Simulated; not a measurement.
Reactions of trisilane.

Program: an electronic-structure code. Geometries: PBE0-D4/def2-TZVP. ΔE: electronic, gas phase. CCSD(T)/CBS adds triple-zeta CCSD(T) − MP2 to the extrapolated MP2 energy (def2 sets, frozen cores). This one scheme is used for every species. Functionals use def2-TZVPP. B3LYP here is the variant with VWN-RPA as its local correlation; programs differ in this. No spin–orbit coupling; open shells (•) take unrestricted orbitals. For Ge outer-core shells are correlated without core-valence functions, which leaves a few kJ/mol of doubt a bond. Scalar relativity is left out up to krypton. One conformer a species, not always the lowest.

```csv
reaction,HF/CBS(def2) (kJ/mol),B3LYP-D4 (kJ/mol),ωB97M-V (kJ/mol),PBE-D4 (kJ/mol),CCSD(T)/CBS(def2) (kJ/mol)
`[SiH3][SiH2][SiH3]` + `O[SiH2]S` → `[SiH3][SiH2]O[SiH2]S` + SiH₄,-113,-93,-92,-65,-89
`[SiH3][SiH2][SiH3]` + `C=COB(O)Cl` → `C=CO[SiH2][SiH3]` + `OB([SiH3])Cl`,67,67,69,74,68
`[SiH3][SiH2][SiH3]` + `[SiH3][NH][AlH][Cl]` → `[SiH3][N]([SiH3])[AlH][Cl]` + `[SiH3][SiH3]`,-57,-45,-51,-29,-48
`[SiH3][SiH2][SiH3]` + H–F → `F[SiH2][SiH3]` + SiH₄,-149,-115,-117,-90,-109
`[SiH3][SiH2][SiH3]` + `S[CH2][GeH3]` → `[SiH3]S[CH2][GeH3]` + `[SiH3][SiH3]`,-56,-46,-50,-37,-48
`[SiH3][SiH2][SiH3]` + `N[SiH](Cl)Cl` → `[SiH3]N[SiH](Cl)Cl` + `[SiH3][SiH3]`,-64,-45,-49,-26,-47
`[SiH3][SiH2][SiH3]` + `O[SiH2]S` → `O[SiH2]S[SiH3]` + `[SiH3][SiH3]`,-61,-52,-57,-43,-54
`[SiH3][SiH2][SiH3]` + `[SiH3]`• → `[SiH3][SiH][SiH3]`• + SiH₄,-22,-26,-26,-25,-25
`[SiH3][SiH2][SiH3]` + `O=C(O)O` → `O=C(O)O[SiH2][SiH3]` + SiH₄,-90,-72,-75,-48,-72
`[SiH3][SiH2][SiH3]` + `OBF` → `FBO[SiH2][SiH3]` + SiH₄,-99,-74,-75,-48,-71
```

Largest T1 diagnostic: 0.015, for `[SiH3][SiH][SiH3]`•.

Wall times of runs on species here (2 to 13 atoms): PBE-D4/def2-TZVPP single point (23 runs), 0.2 to 9.5 s each on 2 to 4 threads, plus one NVIDIA H100 GPU for 2 of the runs; PBE0-D4/def2-TZVP vibrational analysis (18 runs), 1.2 s to 3.8 min each on 2 to 4 threads, plus one NVIDIA H100 GPU for one of the runs. They ran on various AMD EPYC, Arm Neoverse and Intel Xeon processors (where recorded). Some hosts and some GPUs were shared, and the program was a development build.
